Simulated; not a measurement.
All-electron atom: the strontium ion Sr+ in [Kr] 5s1.

Method: Dirac Kohn-Sham, PBEsol, spin-unpolarised, spherical densities, finite nucleus; Fermi nuclear charge, rms radius 4.224 fm; computed with a radial shooting solver on a logarithmic mesh with Libxc functionals.

Energy parts (eV):
| part | energy |
|---|---|
| total | -86467.743 |
| kinetic | 89060.412 |
| electron-nucleus | -208483.833 |
| Hartree | 35757.870 |
| exchange-correlation | -2802.192 |

Orbitals (lengths in bohr, moments of r in powers of bohr; r(90%) holds 90 % of the orbital's charge):
[
 {"orbital": "1s1/2", "occ.": "2", "eigenvalue (eV)": "-15925.98", "r(90%)": "0.0701", "<r^4>": "0.00001105", "<r>": "0.03918", "<r^2>": "0.002069", "small-component weight": "1.91e-02"},
 {"orbital": "2s1/2", "occ.": "2", "eigenvalue (eV)": "-2161.813", "r(90%)": "0.267", "<r^4>": "0.002124", "<r>": "0.1723", "<r^2>": "0.03505", "small-component weight": "3.83e-03"},
 {"orbital": "2p1/2", "occ.": "2", "eigenvalue (eV)": "-1968.389", "r(90%)": "0.241", "<r^4>": "0.001437", "<r>": "0.1475", "<r^2>": "0.02671", "small-component weight": "3.83e-03"},
 {"orbital": "2p3/2", "occ.": "4", "eigenvalue (eV)": "-1900.055", "r(90%)": "0.247", "<r^4>": "0.001576", "<r>": "0.1517", "<r^2>": "0.02812", "small-component weight": "3.73e-03"},
 {"orbital": "3s1/2", "occ.": "2", "eigenvalue (eV)": "-339.5406", "r(90%)": "0.731", "<r^4>": "0.1217", "<r>": "0.4923", "<r^2>": "0.2784", "small-component weight": "9.67e-04"},
 {"orbital": "3p1/2", "occ.": "2", "eigenvalue (eV)": "-269.3165", "r(90%)": "0.748", "<r^4>": "0.1329", "<r>": "0.4916", "<r^2>": "0.2825", "small-component weight": "9.15e-04"},
 {"orbital": "3p3/2", "occ.": "4", "eigenvalue (eV)": "-258.8319", "r(90%)": "0.763", "<r^4>": "0.1442", "<r>": "0.5021", "<r^2>": "0.2944", "small-component weight": "8.87e-04"},
 {"orbital": "3d3/2", "occ.": "4", "eigenvalue (eV)": "-135.4582", "r(90%)": "0.805", "<r^4>": "0.1846", "<r>": "0.4963", "<r^2>": "0.3004", "small-component weight": "7.71e-04"},
 {"orbital": "3d5/2", "occ.": "6", "eigenvalue (eV)": "-133.6277", "r(90%)": "0.811", "<r^4>": "0.1898", "<r>": "0.5000", "<r^2>": "0.3048", "small-component weight": "7.63e-04"},
 {"orbital": "4s1/2", "occ.": "2", "eigenvalue (eV)": "-47.2067", "r(90%)": "1.99", "<r^4>": "6.744", "<r>": "1.355", "<r^2>": "2.088", "small-component weight": "1.83e-04"},
 {"orbital": "4p1/2", "occ.": "2", "eigenvalue (eV)": "-29.9055", "r(90%)": "2.30", "<r^4>": "12.17", "<r>": "1.539", "<r^2>": "2.726", "small-component weight": "1.44e-04"},
 {"orbital": "4p3/2", "occ.": "4", "eigenvalue (eV)": "-28.7312", "r(90%)": "2.35", "<r^4>": "13.27", "<r>": "1.572", "<r^2>": "2.845", "small-component weight": "1.38e-04"},
 {"orbital": "5s1/2", "occ.": "1", "eigenvalue (eV)": "-8.3405", "r(90%)": "5.66", "<r^4>": "437.8", "<r>": "3.890", "<r^2>": "17.06", "small-component weight": "2.59e-05"},
 {"orbital": "4d3/2", "occ.": "0", "eigenvalue (eV)": "-6.8316", "r(90%)": "4.55", "<r^4>": "181.3", "<r>": "2.778", "<r^2>": "9.454", "small-component weight": "4.89e-05"},
 {"orbital": "4d5/2", "occ.": "0", "eigenvalue (eV)": "-6.7652", "r(90%)": "4.59", "<r^4>": "187.1", "<r>": "2.802", "<r^2>": "9.613", "small-component weight": "4.81e-05"},
 {"orbital": "5p1/2", "occ.": "0", "eigenvalue (eV)": "-5.4751", "r(90%)": "7.03", "<r^4>": "1032", "<r>": "4.810", "<r^2>": "26.10", "small-component weight": "1.75e-05"},
 {"orbital": "5p3/2", "occ.": "0", "eigenvalue (eV)": "-5.3656", "r(90%)": "7.13", "<r^4>": "1095", "<r>": "4.885", "<r^2>": "26.91", "small-component weight": "1.71e-05"}
]

The highest occupied level is 5s1/2 at -8.340 eV. Summed over all electrons, <r^2> = 43.64 bohr^2, which gives a Langevin (diamagnetic) susceptibility term of -34.6 x 10^-6 cm^3/mol. The electron density at the nucleus is 6.088e+04 e/bohr^3.

The run behind this needed 0.14 s (wall time) on one thread (processor not recorded).
